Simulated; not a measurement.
Results of a calculation; reference values are marked as such.
All-electron atom: Hf in [Kr] 4d10 4f14 5s2 5p5.5 5d2 6s2 7s0.5 (fractional occupations, a model configuration). Code: a radial shooting solver on a logarithmic mesh with Libxc functionals. Model: Dirac Kohn-Sham, LDA (Slater exchange, Perdew-Wang correlation), spin-unpolarised, spherical densities, point nucleus; open shells fill j = l - 1/2 first.

Normalised radial functions P(r) = r R(r) (large component), r in bohr:

r	5p3/2	4f5/2
0.001934	0.0031	0.0000
0.003227	0.0081	0.0000
0.005385	0.0200	0.0000
0.008985	0.0470	0.0001
0.01487	0.0995	0.0003
0.02482	0.1810	0.0020
0.04141	0.2379	0.0110
0.0691	0.1188	0.0536
0.1153	-0.2266	0.2095
0.1924	-0.2579	0.5947
0.321	0.3725	1.0980
0.5357	0.2477	1.2020
0.8939	-0.7770	0.7876
1.492	-0.8667	0.3166
2.469	-0.2838	0.0744
4.12	-0.0248	0.0077
6.874	-0.0003	0.0002
11.47	0.0000	0.0000
19.14	0.0000	0.0000
31.94	0.0000	0.0000

5p3/2: eigenvalue -37.145 eV, 3 radial nodes at r = 0.0841, 0.243, 0.609 bohr, <r> = 1.37 bohr, 90 % of the charge inside 2.01 bohr. 4f5/2: eigenvalue -22.040 eV, 0 radial nodes, <r> = 0.668 bohr, 90 % of the charge inside 1.13 bohr.

The calculation behind this took 0.21 s on one thread (processor not recorded).
